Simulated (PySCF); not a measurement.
Predicted microwave data (PBE0/pcSseg-1 in PySCF (dipole) on a GFN2-xTB geometry, gas phase) for one isomer of C8H16:

```
Rotational constants : A = 2586, B = 1453, C = 1195 MHz
Dipole components    : |μa| = 0.35 D, |μb| = 0.02 D, |μc| = 0.02 D
Inertial defect      : -120.38 u·Å²
κ                    : -0.63
```

Problem. Which candidate fits, each taken in the one conformer that was computed?
A. `[CH3:1][C:2]([CH3:3])=[C:4]([CH3:5])[CH:6]([CH3:7])[CH3:8]` with C2–C4–C6–C7 104° (2,3,4-trimethyl-2-pentene)
B. `[CH2:1]=[CH:2][CH2:3][C:4]([CH3:5])([CH3:6])[CH2:7][CH3:8]` with C1–C2–C3–C4 115°, C2–C3–C4–C5 -62°, C3–C4–C7–C8 57° (4,4-dimethyl-1-hexene)
C. `[CH3:1][CH:2]1[CH2:3][CH2:4][CH2:5][CH2:6][CH2:7][CH2:8]1` with C1–C2–C3–C4 -167°, C2–C3–C4–C5 90°, C3–C4–C5–C6 -72°, C4–C5–C6–C7 55° (methylcycloheptane)
D. `[CH3:1][C@@H:2]1[CH2:3][CH2:4][CH2:5][C@H:6]([CH3:7])[CH2:8]1` with C1–C2–C3–C4 180°, C2–C3–C4–C5 58°, C3–C4–C5–C6 -58°, C4–C5–C6–C7 180°

Solution. B. It is C=CCC(C)(C)CC, an asymmetric top, point group C1. The candidates at the same level (rigid rotor, commonest isotopes):

| SMILES | A (MHz) | B (MHz) | C (MHz) | μa (D) | μb (D) | μc (D) | Δ (u·Å²) | point group | rotor |
| --- | --- | --- | --- | --- | --- | --- | --- | --- | --- |
| CC(C)=C(C)C(C)C | 2790 | 1384 | 1156 | 0.11 | 0.05 | 0.04 | -109.02 | C1 | asymmetric top |
| C=CCC(C)(C)CC | 2586 | 1453 | 1195 | 0.35 | 0.02 | 0.02 | -120.38 | C1 | asymmetric top |
| C[C@@H]1CCC[C@H](C)C1 | 2968 | 1620 | 1138 | 0.00 | 0.07 | 0.13 | -38.11 | Cs | asymmetric top |
| CC1CCCCCC1 | 3007 | 1702 | 1264 | 0.04 | 0.03 | 0.07 | -65.32 | C1 | asymmetric top |

`CC(C)=C(C)C(C)C` has A 8 % too high; `CC1CCCCCC1` has B 17 % too high; `C[C@@H]1CCC[C@H](C)C1` has A 15 % too high. No structure here is proved a minimum.

Time and hardware: 4 timed runs behind this (PBE0/pcSseg-1 NMR shielding; inputs of 24 atoms) took 31 to 59 s of wall time each, on one thread (processor not recorded).
